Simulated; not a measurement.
The Si1–H2 bond of HISi (SMILES [SiH]I) is stretched (multiplicity 1, the rest rigid).
Geometry at rest (charge 0, multiplicity 1):
```xyz
3

Si    -1.1214    -0.9327     1.2781
H     -2.0942    -1.3863     0.1983
I      0.3357     0.2725    -0.3414
```

Frozen-core correlation. Filled d and f shells under p-block atoms count as core.

Run with an electronic-structure code (Gaussian basis) for Hartree–Fock, density functionals and correlated methods.  In def2 rows elements past Kr take small-core potentials, without spin–orbit coupling.

FIC-MRCISD+Q on CASSCF(2,2)/def2-TZVPP, total energies (hartree):

| R (Å) | CASSCF | MRCISD | weight c² of the reference |
|---|---|---|---|
| 1.522 | -586.184645 | -586.416930 | 0.88372 |
| 2.664 | -586.104858 | -586.329689 | 0.88200 |
| 4.872 | -586.077413 | -586.298872 | 0.88249 |

Add the Davidson correction (E_MRCISD − E_CASSCF)(1 − c²)/c² and give the energies above the first point at the three levels.


Corrections (hartree): -0.030564, -0.030080, -0.029489. Above the first point (kcal/mol):
- R = 2.664 Å: CASSCF 50.1, MRCISD 54.7, with the correction 55.0
- R = 4.872 Å: CASSCF 67.3, MRCISD 74.1, with the correction 74.8

The program is a first-principles code.
